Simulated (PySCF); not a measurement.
# Ra(NO3)2 at several levels of theory

Computed with PySCF 2.14.0 (density fitting, no spin-orbit coupling) at the geometry relaxed with PBE0:

```xyz
9
Ra(NO3)2 (singlet)
Ra    0.0000    0.0000    0.0000
O     0.7631    0.7631    2.4674
O    -0.7631   -0.7631    2.4674
N     0.0000    0.0000    3.1366
O     0.0000    0.0000    4.3329
O     0.7631   -0.7631   -2.4674
O    -0.7631    0.7631   -2.4674
N     0.0000    0.0000   -3.1366
O     0.0000    0.0000   -4.3329
```

| level | basis | state | HOMO (eV) | gap (eV) | charge on Ra1 (e) | dipole about the centre of mass (D) | largest force component (eV/Å) |
| --- | --- | --- | --- | --- | --- | --- | --- |
| PBE0 | Ra CRENBL with ECP78, O def2-SVP, N def2-SVP | singlet | -7.82 | 5.83 | 1.32 | 0.00 | 0.01 |
| wB97X | the same | singlet | -10.28 | 10.06 | 1.34 | 0.00 | 0.08 |
| revPBE | the same | singlet | -5.81 | 3.26 | 1.20 | 0.00 | 2.04 |
| HF | the same | singlet | -12.75 | 12.54 | 1.55 | 0.00 | 2.98 |
| PBE0 | Ra CRENBL with ECP78, O def2-TZVP, N def2-TZVP | singlet | -7.98 | 5.95 | 1.53 | 0.00 | 0.13 |

Charges are Mulliken's, which hang on the basis. The relaxation used the grid (50, 194), these runs (75, 302) or, all-electron (x2c bases, spin-free X2C Hamiltonian), (99, 590).

What does TPSS with Ra CRENBL with ECP78, O def2-SVP, N def2-SVP give here?

state singlet, HOMO (eV) -6.04, gap (eV) 3.67, charge on Ra1 (e) 1.24, dipole about the centre of mass (D) 0.00, largest force component (eV/Å) 1.76. Time: 8.6 s on 4 threads of Arm Neoverse V2, with other jobs on the host, from an already converged density.

In the first row's basis the gap widens with exact exchange: 3.3 to 3.7 eV for revPBE, TPSS (none); 5.8 eV for PBE0 (a fixed share); 10.1 to 12.5 eV for wB97X, Hartree–Fock (rising or full at long range).
